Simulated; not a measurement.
Results of a calculation; reference values are marked as such.
Neutral copernicium inside a hard spherical wall (all orbitals vanish at R), configuration held at [Rn] 5f14 6d10 7s2 and not refilled when levels cross. Code: a radial shooting solver on a logarithmic mesh with Libxc functionals. Model: scalar-relativistic Kohn-Sham, LDA (Slater exchange, Perdew-Wang correlation), spin-polarised, spherical densities, finite nucleus; Fermi nuclear charge, rms radius 6.07 fm (estimated from 0.836 A^(1/3) + 0.57 fm). Eigenvalues in eV for spin up, with the zero of energy where the potential of the charges vanishes at infinity; a dash marks a level that is unbound or too diffuse for the functional's potential to be trusted. A positive occupied level is held by the wall or, in an anion where self-interaction has pushed it up, behind a barrier. The pressure on the wall is -dE/dV.

R (bohr),E (hartree),kinetic (hartree),e(5f),e(6p),e(7s),e(6d),"e(7p, empty)","e(7d, empty)",pressure (GPa)
free,-46886.9235,62011.063,-72.722,-61.499,-9.550,-8.331,-0.961,-,0
20,-46886.9235,62011.063,-72.722,-61.499,-9.550,-8.331,-0.960,1.013,< 0.0001
15,-46886.9235,62011.063,-72.722,-61.499,-9.550,-8.331,-0.955,1.618,< 0.0001
12,-46886.9235,62011.063,-72.722,-61.499,-9.550,-8.331,-0.930,2.319,< 0.0001
8,-46886.9230,62011.069,-72.692,-61.469,-9.525,-8.304,-0.575,4.945,0.0286
4,-46886.5613,62013.433,-67.331,-56.494,-4.391,-3.743,10.539,30.504,92.7
3.5,-46886.0366,62016.239,-62.782,-52.453,0.658,0.200,19.328,45.723,310
3,-46884.6347,62023.041,-54.309,-45.161,11.566,7.945,37.194,73.401,1170
2.5,-46880.4764,62041.758,-37.847,-31.192,37.715,24.592,77.104,128.65,5280
2,-46865.8882,62102.964,-2.789,0.981,110.68,66.643,177.92,254.61,31500
1.5,-46799.7655,62354.808,86.509,106.59,357.67,205.91,484.43,605.88,287000

Run times: 11 timed runs behind this took 0.46 to 0.57 s of wall time each (median 0.49 s), on one thread (processor not recorded).
